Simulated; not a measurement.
Relative stability

The two ends of one reaction step of CH4BCl2F, closed shell (PBE0-D4/def2-TZVP).

A:

```
9
angstrom
B -0.6799 0.8348 -0.3684
F 2.5956 -0.9418 0.0298
Cl -2.0518 1.8905 -0.5617
Cl 0.7841 1.2778 -1.2615
H 2.1562 -0.2703 -0.4392
C -0.7087 -0.4419 0.5034
H -1.6072 -0.5161 1.1149
H 0.1789 -0.5148 1.1378
H -0.6673 -1.3182 -0.1553
```

B:

| atom | x (Å) | y (Å) | z (Å) |
| --- | --- | --- | --- |
| B1 | 0.3279 | 1.2922 | -1.4019 |
| F2 | 1.4160 | 0.5976 | -1.6261 |
| Cl3 | -1.1403 | 0.8644 | -2.2296 |
| Cl4 | 0.3878 | 2.6328 | -0.2957 |
| H5 | 0.8452 | -1.0135 | 0.7998 |
| C6 | -0.1981 | -1.0760 | 1.1090 |
| H7 | -0.5379 | -0.1004 | 1.4568 |
| H8 | -0.2896 | -1.7980 | 1.9198 |
| H9 | -0.8111 | -1.3991 | 0.2678 |

Computed with an electronic-structure code (basis: def2-TZVPP); correlated methods freeze the cores. B3LYP uses VWN-RPA correlation.

**Question.** Which structure is lower at CCSD(T), and by how much? (Judge from chemistry; the value comes from the calculation.)

**Answer.** The calculation gives: B, by 27.72 kcal/mol (electronic energy, against the other). By their contacts, A is a complex of CH₃BCl₂ ([CH3][B]([Cl])[Cl]) + HF and B is a complex of BCl₂F ([F][B]([Cl])[Cl]) + CH₄.

All methods give the same order:

| method | E(B) − E(A) (kcal/mol) |
| --- | --- |
| SPW92 | -24.01 |
| PBE-D4 | -25.84 |
| BLYP-D4 | -28.15 |
| r2SCAN-D4 | -28.45 |
| B97M-V | -29.81 |
| PBE0-D4 | -26.16 |
| B3LYP-D4 | -28.39 |
| r2SCAN0-D4 | -28.02 |
| BHLYP-D4 | -29.24 |
| CAM-B3LYP-D4 | -28.96 |
| wB97X-V | -27.96 |
| wB97M-V | -27.87 |
| B2PLYP | -28.63 |
| PBE-QIDH | -26.72 |
| RPA on PBE | -28.54 |
| HF | -32.78 |
| MP2 | -26.91 |
| CCSD | -28.28 |
| CCSD(T) | -27.72 |

The T1 diagnostic stays at or below 0.011.

Labels in which every atom is bracketed show which atoms are joined, not bond orders.

For scale, one of the runs: CCSD(T)/def2-TZVPP, 233 basis functions (an equivalent command: `dft run in.yaml --threads 4`). The run took 27 s on 4 CPU threads (shared host), with 4.4 GiB of host memory at its peak.
